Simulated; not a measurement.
A set of 12 reactions (carbene extrusion), with CCSD(T)/CBS values in kJ/mol:

| reaction | ΔE |
| --- | --- |
| `CSS[SiH3]` → `[CH2]` (triplet) + `[SiH3]SS` | 441.1 |
| `C[SiH](C)Br` → `C[SiH2]Br` + `[CH2]` (triplet) | 486.2 |
| `FCOC(F)F` → `F[C]F` + `OCF` | 245.6 |
| `[CH3][Sn]([F])([F])[F]` → `[CH2]` (triplet) + `[F][SnH]([F])[F]` | 490.1 |
| `CCC(C)S` → `[CH2]` (triplet) + `CCCS` | 443.4 |
| `CC#CCCC` → `CC#CCC` + `[CH2]` (triplet) | 437.2 |
| `C[SiH2][SiH](C)F` → `C[SiH2][SiH2]F` + `[CH2]` (triplet) | 484.9 |
| `COC(C)F` → `COC` + `[CH]F` | 434.8 |
| `BCOC` → `[CH2]` (triplet) + `BCO` | 395.0 |
| `COC(C)F` → `COCF` + `[CH2]` (triplet) | 462.0 |
| `ClCCl` → Cl₂ + `[CH2]` (triplet) | 507.8 |
| `[CH3][Al]([F])[CH2]F` → `F[CH2][AlH][F]` + `[CH2]` (triplet) | 490.0 |

Computed with an electronic-structure code on PBE0-D4/def2-TZVP structures; ΔE is electronic, products minus reactants. CBS: MP2 limit from def2 TZ/QZ plus the TZ coupled-cluster correction, frozen cores. Small cases extrapolate CCSD(T) itself. Functionals use def2-TZVPP. B3LYP here is the variant with VWN-RPA as its local correlation; programs differ in this. Triplets are unrestricted, without spin–orbit coupling. def2 core potentials past Kr. For Br, Sn outer-core shells are correlated without core-valence functions, which leaves a few kJ/mol of doubt a bond. Scalar relativity is left out up to krypton. Each species was taken in one conformer, which may not be the lowest. Close contacts that the SMILES don't draw, and that count in the energies: O···B 1.68 Å in `BCO`.

Question: Give the mean, mean absolute and largest difference (level minus CCSD(T)/CBS, kJ/mol) for: PBE-D4, PBE0-D4, B3LYP-D4, ωB97X-V, ωB97M-V, B2PLYP, HF/def2-TZVPP, MP2/def2-TZVPP, HF/def2-QZVPP, MP2/def2-QZVPP, SCS-MP2/def2-QZVPP, HF/CBS(def2), MP2/CBS(def2), CCSD/CBS(def2). (Best estimate.)

Answer: The calculation gave: 
| level | mean | mean absolute | largest |
| --- | --- | --- | --- |
| PBE-D4 | 5.3 | 5.3 | 12.7 |
| PBE0-D4 | 0.8 | 6.3 | 22.5 |
| B3LYP-D4 | -7.0 | 7.7 | -11.8 |
| ωB97X-V | 9.5 | 9.5 | 16.7 |
| ωB97M-V | 1.5 | 2.5 | 4.1 |
| B2PLYP | -8.8 | 8.8 | -14.0 |
| HF/def2-TZVPP | -127.3 | 127.3 | -156.4 |
| MP2/def2-TZVPP | 5.3 | 6.3 | 22.1 |
| HF/def2-QZVPP | -127.7 | 127.7 | -156.8 |
| MP2/def2-QZVPP | 11.3 | 11.3 | 25.2 |
| SCS-MP2/def2-QZVPP | 9.0 | 9.0 | 16.1 |
| HF/CBS(def2) | -127.7 | 127.7 | -156.9 |
| MP2/CBS(def2) | 16.0 | 16.0 | 28.1 |
| CCSD/CBS(def2) | -9.5 | 9.6 | -13.2 |

The largest T1 diagnostic in the set is 0.018, for `[CH]F` (customary mark 0.02).

CCSD(T)/CBS is a level of theory with its own doubt, and the functionals carry their triple-zeta basis error, so these figures describe this set and don't rank the functionals.

Wall times of runs on species here (2 to 16 atoms): PBE-D4/def2-TZVPP single point (26 runs), 0.5 to 4.6 s each on 2 to 4 threads, plus one NVIDIA H100 GPU for one of the runs; wB97X-V/def2-TZVPP single point (26 runs), 0.96 to 12 s each on 2 to 4 threads, plus one NVIDIA H100 GPU for one of the runs; MP2/def2-QZVPP single point (21 runs), 4.3 to 42 s each on 2 to 4 threads, plus one NVIDIA H100 GPU for one of the runs; PBE0-D4/def2-TZVP vibrational analysis (24 runs), 1.9 s to 4.3 min each on 2 to 4 threads, plus one NVIDIA H100 GPU for one of the runs. They ran on various AMD EPYC, Arm Neoverse and Intel Xeon processors (where recorded). Some hosts and some GPUs were shared, so the times are rough. The program was a development build.
